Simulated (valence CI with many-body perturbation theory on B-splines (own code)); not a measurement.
**Md⁷⁰⁺: fill in the table**

Level of theory: configuration interaction combined with many-body perturbation theory (CI+MBPT): three valence electrons over a frozen Dirac-Fock core [Ar] 3d10, radial functions for each j: 11 s, 11 p, 10 d, 8 f, 5 g, 2 h, with the one-electron correlation potential Σ1, the two-electron term Σ2, the three-electron term Σ3, Breit, model QED; selected CI, second order for the rest, scaled by the run's own slope (own B-spline code, finite nucleus).

The last digits are not significant, and no measured levels were compared; by estimate large intervals hold to a few tenths of a per cent, small ones and those within an open d or f shell to about a per cent.

| Level | E (eV) |
| --- | --- |
| (4s^2 4p1/2) J=1/2 | 0.00 |
| (4s 4p1/2^2) J=1/2 | ? |
| (4s^2 4p3/2) J=3/2 | ? |
| (4s 4p1/2 4p3/2) J=3/2 [a] | 683.20 |
| (4s 4p1/2 4p3/2) J=5/2 | 697.12 |
| (4s 4p1/2 4p3/2) J=3/2 [b] | ? |
| (4s 4p1/2 4p3/2) J=1/2 | 717.57 |
| (4s^2 4d3/2) J=3/2 | 793.42 |
| (4p1/2^2 4p3/2) J=3/2 | ? |
| (4s^2 4d5/2) J=5/2 | 894.17 |
| (4s 4p1/2 4d3/2) J=3/2 [a] | 933.57 |
| (4s 4p1/2 4d3/2) J=5/2 | 946.97 |
| (4s 4p1/2 4d3/2) J=1/2 | 967.22 |
| (4s 4p1/2 4d3/2) J=3/2 [b] | 971.37 |
| (4s 4p1/2 4d5/2) J=5/2 [a] | ? |
| (4s 4p1/2 4d5/2) J=7/2 | 1060.51 |
| (4s 4p1/2 4d5/2) J=5/2 [b] | 1069.59 |
| (4s 4p1/2 4d5/2) J=3/2 | ? |
| (4p1/2^2 4d3/2) J=3/2 | 1135.38 |
| (4s^2 4f5/2) J=5/2 | 1160.54 |

Levels are named by their leading jj configuration (3d3/2^4 stands for four electrons in 3d with j = 3/2), which in mixed levels can hold well under half, so a name can repeat and another be missing. Letters in brackets count levels of one name in rising energy.

Q: The levels stand in rising order. What does the calculation give for the missing energies?

A: (4s 4p1/2^2) J=1/2 176.37; (4s^2 4p3/2) J=3/2 529.58; (4s 4p1/2 4p3/2) J=3/2 [b] 714.78; (4p1/2^2 4p3/2) J=3/2 890.05; (4s 4p1/2 4d5/2) J=5/2 [a] 1049.63; (4s 4p1/2 4d5/2) J=3/2 1071.97.

Cost: the calculation behind this took 3 min (wall time) on one thread of Arm Neoverse N1. The host was shared, so the time is rough.
